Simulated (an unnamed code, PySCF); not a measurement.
C4H7ClSi, SMILES [SiH3][C@@H]1C=C(Cl)C1.

Geometry: B3LYP-D3(BJ)/def2-SVP. The structure was generated by enumeration; whether it is a known compound was not checked.

Vertical ionisation energy (IE) and electron affinity (EA) in eV. Rows of orbital energies are one-electron estimates. Where ΔSCF, EOM or ADC give a negative EA the extra electron is unbound and the value depends on the basis.

```json
[
 {"level": "−ε(HOMO), −ε(LUMO), ωB97X/def2-TZVP (PySCF)", "IE": "9.28", "EA": "-2.01"},
 {"level": "−ε(HOMO), −ε(LUMO), PBE/def2-TZVP (PySCF)", "IE": "5.91", "EA": "1.10"},
 {"level": "ΔSCF, ωB97X-V/def2-SVPD (unnamed code), final states of multiplicity 2 and 2", "IE": "9.11", "EA": "-1.59"},
 {"level": "ΔSCF, PBE/def2-SVPD (unnamed code), final states of multiplicity 2 and 2", "IE": "8.81", "EA": "-1.10"}
]
```

Task: What vertical singlet–triplet gap does ΔSCF give with ωB97X-V/def2-SVPD (unnamed code) and with PBE/def2-SVPD (unnamed code)? (Estimate from the structure and the level; the computed values follow.)

Result: 4.13 and 4.01 eV (triplet above singlet where positive).
